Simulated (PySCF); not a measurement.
F₂H₃, charge +1, multiplicity 1.

```xyz
5

F      0.1098    -1.1471     0.0000
H     -0.6766    -1.6747     0.0000
H      0.0000     0.0000     0.0000
F     -0.1098     1.1471     0.0000
H      0.6766     1.6747     0.0000
```
Charge +1, spin multiplicity 1.

Geometry optimised at ωB97X-D3(BJ)/def2-TZVP.

The numbers are results of PBE0/pcSseg-2 (PySCF), not measurements. Non-relativistic, no solvent.

**Question.** Give the absolute GIAO shielding of each atom: isotropic value and principal components (ppm). (An estimate is asked for; the answer gives what the named calculation found.)

**Answer.** 
| atom | σ(iso) | σ11 | σ22 | σ33 | span |
|---|---|---|---|---|---|
| F1 | 369.0 | 327.6 | 352.7 | 426.7 | 99.0 |
| H2 | 22.8 | 14.7 | 15.5 | 38.2 | 23.4 |
| H3 | 11.7 | -4.4 | -4.2 | 43.8 | 48.2 |
| F4 | 369.0 | 327.6 | 352.7 | 426.7 | 99.0 |
| H5 | 22.8 | 14.7 | 15.5 | 38.2 | 23.4 |
